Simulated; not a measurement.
Reaction (redistribution): `BB(C)F` + `BCB(C)O` → `BCB(B)F` + `CB(C)O`

Isolated molecules relaxed with PBE0-D4/def2-TZVP; ΔE leaves out vibrations. CCSD(T)/CBS adds triple-zeta CCSD(T) − MP2 to the extrapolated MP2 energy (def2 sets, frozen cores). Functionals use def2-TZVPP. B3LYP here is the variant with VWN-RPA as its local correlation; programs differ in this. HSE06 is defined as in plane-wave codes. One conformer a species, not always the lowest.

| level | ΔE (kJ/mol) | difference from CCSD(T)/CBS |
| --- | --- | --- |
| LDA (SPW92) | 3.2 | 1.9 |
| PBE-D4 | 2.3 | 1.0 |
| revPBE-D4 | 2.5 | 1.2 |
| BLYP-D4 | 1.9 | 0.6 |
| r2SCAN-D4 | 2.3 | 1.0 |
| B97M-V | 2.4 | 1.1 |
| B3LYP-D4 | 1.8 | 0.5 |
| r2SCANh-D4 | 2.3 | 1.0 |
| BHLYP-D4 | 1.5 | 0.2 |
| CAM-B3LYP-D4 | 1.9 | 0.6 |
| ωB97X-V | 2.1 | 0.8 |
| B2PLYP | 1.1 | -0.2 |
| PBE | 1.6 | 0.3 |
| revPBE | 0.9 | -0.4 |
| BLYP | 0.6 | -0.7 |
| r2SCAN | 2.1 | 0.8 |
| PBE0 | 1.6 | 0.3 |
| B3LYP | 0.8 | -0.5 |
| r2SCANh | 2.0 | 0.7 |
| r2SCAN0 | 1.9 | 0.6 |
| HSE06 | 1.5 | 0.2 |
| BHLYP | 0.7 | -0.6 |
| CAM-B3LYP | 1.3 | 0.0 |
| LC-ωPBE | 2.1 | 0.8 |
| RPA@PBE/def2-TZVPP | 1.1 | -0.2 |
| HF/def2-SVP | 0.2 | -1.1 |
| MP2/def2-SVP | 2.9 | 1.6 |
| CCSD/def2-SVP | 2.2 | 0.9 |
| CCSD(T)/def2-SVP | 2.6 | 1.3 |
| HF/def2-TZVPP | -0.1 | -1.4 |
| MP2/def2-TZVPP | 1.9 | 0.6 |
| SCS-MP2/def2-TZVPP | 1.3 | 0.0 |
| CCSD/def2-TZVPP | 1.2 | -0.1 |
| CCSD(T)/def2-TZVPP | 1.5 | 0.2 |
| HF/def2-QZVPP | -0.2 | -1.5 |
| MP2/def2-QZVPP | 1.7 | 0.4 |
| SCS-MP2/def2-QZVPP | 1.2 | -0.1 |
| HF/CBS(def2) | -0.2 | -1.5 |
| MP2/CBS(def2) | 1.7 | 0.4 |
| CCSD/CBS(def2) | 1.0 | -0.3 |
| CCSD(T)/CBS | 1.3 | 0 |

What do rigid-rotor, harmonic-oscillator terms from PBE0-D4/def2-TZVP frequencies (298.15 K, 1 bar) make of the CCSD(T)/CBS value? (An estimate is asked.)

Computed: ΔZPE = +0.2 kJ/mol, ΔH = +1.6 kJ/mol, ΔS = -4 J/(mol·K), ΔG = +2.9 kJ/mol. Modes under 50 cm⁻¹ make the entropy rough.

Largest T1 diagnostic among the species: 0.013.

Leaving LDA and LC-ωPBE aside and taking each functional with its dispersion term where it has one, the values spread over 1.4 kJ/mol, from B2PLYP to revPBE-D4.

CCSD(T)/CBS has its own doubt, a few kJ/mol and more with outer-core shells, so smaller differences from it don't rank the levels.

Wall-clock times of runs on species here (9 to 13 atoms): revPBE-D4/def2-TZVPP single point (4 runs), 1.7 to 4.1 s each; PBE-D4/def2-TZVPP single point (4 runs), 1.9 to 3.8 s each; CAM-B3LYP-D4/def2-TZVPP single point (4 runs), 2.3 to 4.4 s each; CCSD(T)/def2-SVP single point (4 runs), 2.3 to 7 s each; MP2/def2-QZVPP single point (4 runs), 14 to 34 s each; PBE0-D4/def2-TZVP vibrational analysis (4 runs), 75 s to 3.6 min each. They ran on 2 to 4 threads of AMD EPYC 7B13 or Arm Neoverse V1 (where recorded). Some hosts were shared, and the program was a development build.
